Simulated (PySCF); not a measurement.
trans-1,3-butadiene (C4H6), singlet, at a GFN2-xTB geometry, with bond 10-4 at 1.4 times its length.

The PySCF input:
```python
from pyscf import gto, scf, mcscf
import numpy

mol = gto.Mole()
mol.atom = '''
    C     0.60098404    1.72988493    0.00660394
    C     0.60182532    0.40139553    0.00497869
    C    -0.60182532   -0.40139553   -0.00497869
    C    -0.60098404   -1.72988493   -0.00660394
    H     1.51231978    2.30275383    0.01410017
    H    -0.31829171    2.29293121    0.00044354
    H     1.53714210   -0.14365640    0.01128075
    H    -1.53714210    0.14365640   -0.01128075
    H     0.31829171   -2.29293121   -0.00044354
    H    -1.87685408   -2.53190139   -0.01709866
'''
mol.basis = 'sto-3g'
mol.verbose = 4
mol.build()

mf = scf.RHF(mol)
mf.kernel()
mc = mcscf.CASSCF(mf, 3, 2)
mc.fix_spin_(ss=0.0)
mc = mc.state_average_([0.5, 0.5])
mc.kernel()
```

Give the SCF-reference HOMO-LUMO gap at the level SA2-CASSCF(2,3)/STO-3G (PySCF).

13.94 eV

What total energy of the lowest state does SA2-CASSCF(2,3)/STO-3G give?

-152.9549 Eh

What SCF-reference HOMO energy does SA2-CASSCF(2,3)/STO-3G give?

-7.20 eV

Estimate the SCF-reference dipole moment that SA2-CASSCF(2,3)/STO-3G returns for this input.

0.09 D

What is the computed nuclear repulsion energy (SA2-CASSCF(2,3)/STO-3G)?

103.1840 Eh
